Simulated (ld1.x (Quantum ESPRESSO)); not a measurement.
# Building the PAW potential for rubidium (Rb) (PBEsol, scalar-relativistic).

The input file (ld1.x (Quantum ESPRESSO) 7.5):

```
&input
   title='Rb', zed=37., rel=1, dft='PBESOL', iswitch=3,
   config='[Kr] 4d0 5s0 5p1',
   nld=3, rlderiv=4.70, eminld=-4.0, emaxld=5.0, deld=0.02
 /
 &inputp
   pseudotype=3, lpaw=.true., tm=.true., lloc=-1, rcloc=2.95,
   nlcc=.true., new_core_ps=.true., rcore=1.95,
   which_augfun='PSQ', rmatch_augfun_nc=.true.,
   file_pseudopw='Rb.UPF', file_wfcaegen='ae.wfc', file_wfcncgen='nc.wfc', file_beta='beta', file_chi='chi', file_wfcusgen='us.wfc'
 /
6
4S  1  0   2.00   0.00  1.90  2.55  0.0
5S  2  0   0.00   0.00  1.90  2.55  0.0
4P  2  1   6.00   0.00  2.60  2.90  0.0
5P  3  1   1.00   0.00  2.60  2.90  0.0
4D  3  2   0.00   0.00  3.80  4.35  0.0
4D  3  2   0.00   0.35  3.80  4.35  0.0
 &test
   configts(1)='4s2 4p6 4d0 5s0 5p1'
 /
```

Command:

```bash
ld1.x < Rb.in > Rb.out
```

The program printed (shortened: banner, matrices, multipoles, cross overlaps and the repeated all-electron block are left out):

```
Program LD1 v.7.5
     --------------------------- All-electron run ----------------------------

     Rb
     scalar relativistic calculation

     atomic number is 37.00
     dft =PBESOL   lsd =0 sic =0 latt =0  beta=0.20 tr2=1.0E-14
     Exchange-correlation= PBESOL
                           (   1   4  10   8   0   0   0)
     mesh =1219 r(mesh) = 100.89517 a.u. xmin = -7.00 dx = 0.01250
     1 Ry =  13.60569312 eV, c = 137.03599908

     n l     nl                  e(Ry)          e(Ha)          e(eV)
     1 0     1S 1( 2.00)     -1104.2843      -552.1422    -15024.5537
     2 0     2S 1( 2.00)      -147.6136       -73.8068     -2008.3856
     2 1     2P 1( 6.00)      -130.9016       -65.4508     -1781.0065
     3 0     3S 1( 2.00)       -21.9783       -10.9892      -299.0305
     3 1     3P 1( 6.00)       -16.6202        -8.3101      -226.1290
     4 0     4S 1( 2.00)        -2.4528        -1.2264       -33.3726
     4 1     4P 1( 6.00)        -1.2799        -0.6399       -17.4137
     3 2     3D 1(10.00)        -7.7515        -3.8758      -105.4651
     4 2     4D 1( 0.00)        -0.0437        -0.0218        -0.5946
     5 0     5S 1( 0.00)        -0.2092        -0.1046        -2.8463
     5 1     5P 1( 1.00)        -0.0975        -0.0487        -1.3262

     final scf error:  7.9E-15 reached in  34 iterations

     Etot =   -5958.579114 Ry,   -2979.289557 Ha,  -81070.598870 eV

     Ekin =    6102.034905 Ry,    3051.017453 Ha,   83022.414344 eV
     Encl =  -14360.368865 Ry,   -7180.184433 Ha, -195382.771915 eV
     Eh   =    2497.259190 Ry,    1248.629595 Ha,   33976.942194 eV
     Exc  =    -197.504344 Ry,     -98.752172 Ha,   -2687.183493 eV

     normalization and overlap integrals

     s(1S/1S) =  1.000000  <r> =   0.0403  <r2> =    0.0022  r(max) =   0.0264
     s(2S/2S) =  1.000000  <r> =   0.1779  <r2> =    0.0373  r(max) =   0.1498
     s(2P/2P) =  1.000000  <r> =   0.1552  <r2> =    0.0294  r(max) =   0.1196
     s(3S/3S) =  1.000000  <r> =   0.5110  <r2> =    0.2999  r(max) =   0.4500
     s(3P/3P) =  1.000000  <r> =   0.5191  <r2> =    0.3150  r(max) =   0.4444
     s(4S/4S) =  1.000000  <r> =   1.4538  <r2> =    2.4108  r(max) =   1.2543
     s(4P/4P) =  1.000000  <r> =   1.7172  <r2> =    3.4193  r(max) =   1.4213
     s(3D/3D) =  1.000000  <r> =   0.5255  <r2> =    0.3385  r(max) =   0.3922
     s(4D/4D) =  1.000000  <r> =   6.9614  <r2> =   61.3047  r(max) =   6.2126
     s(5S/5S) =  1.000000  <r> =   5.1961  <r2> =   31.1109  r(max) =   4.2699
     s(5P/5P) =  1.000000  <r> =   7.2948  <r2> =   60.4275  r(max) =   6.3699

     ------------------------ End of All-electron run ------------------------

     --------------------- Generating PAW atomic setup --------------------

      Generating local potential from pseudized AE potential:
      Matching radius rcloc =   2.9500

      Local pseudo, rcloc= 2.972 Estimated cut-off energy=     2.80 Ry

      Computing core charge for nlcc:

       r > 1.97 : true rho core
      Core charge pseudized with two Bessel functions
      Integrated core pseudo-charge :   0.32
      Wfc-us  4S rcutus= 2.558  Estimated cut-off energy=     8.47 Ry
      Wfc-us  5S rcutus= 2.558  Estimated cut-off energy=    17.38 Ry
      Wfc-us  4P rcutus= 2.898  Estimated cut-off energy=    10.14 Ry
      Wfc-us  5P rcutus= 2.898  Estimated cut-off energy=    18.97 Ry
      Wfc-us  4D rcutus= 4.324  Estimated cut-off energy=     5.88 Ry
      Wfc-us  4D rcutus= 4.324  Estimated cut-off energy=    10.00 Ry

     Required augmentation: PSQ   radius:    4.350000

     Q pseudized with Bessel functions
     Expected ecutrho=      98.9190 due to l1=  0   l2=  2

     Estimated PAW energy = -235.977358 Ryd

     ------------------- End of pseudopotential generation -------------------

     Computing logarithmic derivative in   4.68962
     Message from routine run_pseudo:
     Warning: convergence not achieved
     Computing logarithmic derivative in   4.68962
     Computing the partial wave expansion
     R is outside the sphere for l=    0 j= 0.00
     R is outside the sphere for l=    0 j= 0.00
     R is outside the sphere for l=    1 j= 0.00
     R is outside the sphere for l=    1 j= 0.00
     R is outside the sphere for l=    2 j= 0.00
     R is outside the sphere for l=    2 j= 0.00

     ---------------------- Testing the pseudopotential ----------------------

     Rb
     scalar relativistic calculation

     atomic number is 37.00   valence charge is  9.00
     dft = SLA  PW   PSX  PSC   lsd =0 sic =0 latt =0  beta=0.20 tr2=1.0E-14
     mesh =1219 r(mesh) = 100.89517 xmin = -7.00 dx = 0.01250

     n l     nl             e AE (Ry)        e PS (Ry)    De AE-PS (Ry)
     1 0     4S   1( 2.00)       -2.45284       -2.45283       -0.00001
     2 1     4P   1( 6.00)       -1.27989       -1.27987       -0.00002
     3 2     4D   1( 0.00)       -0.04370       -0.04370       -0.00000
     2 0     5S   1( 0.00)       -0.20920       -0.20942        0.00022
     3 1     5P   1( 1.00)       -0.09748       -0.09748       -0.00000

     eps = 3.7E-10  iter =201

     Etot =   -5958.579114 Ry,   -2979.289557 Ha,  -81070.598870 eV
     Etotps =  -235.977376 Ry,    -117.988688 Ha,   -3210.635768 eV

     Ekin =      75.592619 Ry,      37.796310 Ha,    1028.489982 eV
     Encl =    -151.778382 Ry,     -75.889191 Ha,   -2065.050082 eV
     Ehrt =      37.712590 Ry,      18.856295 Ha,     513.105928 eV
     Ecxc =    -197.504205 Ry,     -98.752102 Ha,   -2687.181597 eV
     (Ecc =      -0.171458 Ry,      -0.085729 Ha,      -2.332811 eV)

     ---------------------- End of pseudopotential test ----------------------
```

The ghost test of this file was not conclusive. Its overlap operator is not positive definite in a basis up to 400 Ry (lowest eigenvalue s -1.49), so the file is unfit for use: the generalised eigenproblem breaks down once the basis is large enough, and its test numbers describe a broken file.

Generation and configuration tests took about 2.2 s on one core of a shared server CPU.
